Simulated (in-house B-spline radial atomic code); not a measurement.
Orbital energies and mean radii along the 73-electron series, configuration 1s2 2s2 2p6 3s2 3p6 3d10 4s2 4p6 4d10 4f14 5s2 5p6 5d3/2(4) 5d5/2(1). The effective charge is n√(-2ε), a non-relativistic measure. Computed with an all-electron radial atomic-structure program (B-spline basis): Dirac-Hartree-Fock, jj configuration that fills j = l - 1/2 first, finite nuclei.

| ion | Z | energy of 4f7/2 (Eh) | mean radius of 4f7/2 (bohr) | energy of 5s1/2 (Eh) | mean radius of 5s1/2 (bohr) | effective charge of 4f7/2 |
| --- | --- | --- | --- | --- | --- | --- |
| Cm23+ | 96 | -37.925 | 0.32503 | -33.398 | 0.59675 | 34.837 |
| Bk24+ | 97 | ? | ? | ? | ? | ? |
| Cf25+ | 98 | ? | ? | ? | ? | ? |
| Es26+ | 99 | -45.337 | 0.30736 | -39.625 | 0.56007 | 38.089 |
| Fm27+ | 100 | -47.933 | 0.30192 | -41.822 | 0.54868 | 39.165 |
| Md28+ | 101 | -50.591 | 0.29668 | -44.082 | 0.53767 | 40.236 |
| No29+ | 102 | ? | ? | ? | ? | ? |
| Lr30+ | 103 | -56.093 | 0.28677 | -48.793 | 0.5167 | 42.367 |
| Rf31+ | 104 | -58.937 | 0.28208 | -51.246 | 0.50669 | 43.428 |
| Db32+ | 105 | -61.841 | 0.27755 | -53.766 | 0.49699 | 44.485 |
| Sg33+ | 106 | -64.808 | 0.27317 | -56.353 | 0.48757 | 45.539 |
| Bh34+ | 107 | -67.835 | 0.26893 | -59.009 | 0.47842 | 46.591 |
| Hs35+ | 108 | -70.923 | 0.26484 | -61.735 | 0.46951 | 47.64 |

**Question.** Fill in the row of Bk24+.

**Answer.** energy of 4f7/2 (Eh): -40.333; mean radius of 4f7/2 (bohr): 0.3189; energy of 5s1/2 (Eh): -35.414; mean radius of 5s1/2 (bohr): 0.58408; effective charge of 4f7/2: 35.926.

**Question.** Fill in the row of Cf25+.

**Answer.** energy of 4f7/2 (Eh): -42.804; mean radius of 4f7/2 (bohr): 0.31301; energy of 5s1/2 (Eh): -37.489; mean radius of 5s1/2 (bohr): 0.57186; effective charge of 4f7/2: 37.01.

**Question.** Fill in the row of No29+.

**Answer.** energy of 4f7/2 (Eh): -53.311; mean radius of 4f7/2 (bohr): 0.29164; energy of 5s1/2 (Eh): -46.406; mean radius of 5s1/2 (bohr): 0.52701; effective charge of 4f7/2: 41.303.

**Question.** How does the screening of 4f7/2 change?

**Answer.** Z less the effective charge goes from 61.16 at Z = 96 to 60.36 at Z = 108.

Run times: 13 timed runs behind this took 0.74 to 1.2 s of wall time each (median 1.2 s), on one thread (processor not recorded).
